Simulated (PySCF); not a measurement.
C₂H₇AlO, SMILES [CH3][Al]([CH3])[OH] (PBE0/def2-SVP optimised geometry):

```
11

Al    -0.305    -0.003     0.000
C     -1.220    -1.730     0.001
H     -0.936    -2.326    -0.884
H     -2.318    -1.640     0.004
H     -0.931    -2.329     0.881
C     -1.221     1.724     0.000
H     -0.922     2.329    -0.874
H     -0.946     2.315     0.891
H     -2.318     1.634    -0.015
O      1.372    -0.003     0.000
H      2.318    -0.002     0.001
```

Computed with PBE0/def2-TZVP run with PySCF.

**Question.** What are the frontier orbital energies and the dipole moment?

**Answer.** HOMO-2 -8.97 eV, HOMO-1 -8.93 eV, HOMO -7.35 eV, LUMO 0.15 eV, LUMO+1 0.27 eV; dipole moment 0.58 D.

On the same geometry PBE/def2-TZVP (PySCF) gives HOMO-2 -7.29 eV, HOMO-1 -7.26 eV, HOMO -6.03 eV, LUMO -0.64 eV, LUMO+1 -0.51 eV; dipole moment 0.60 D.

Meta-Löwdin charges at PBE0/def2-TZVP: Al1 1.02, C2 -0.68, H3 0.13, H4 0.12, H5 0.13, C6 -0.68, H7 0.13, H8 0.13, H9 0.12, O10 -0.80, H11 0.36.
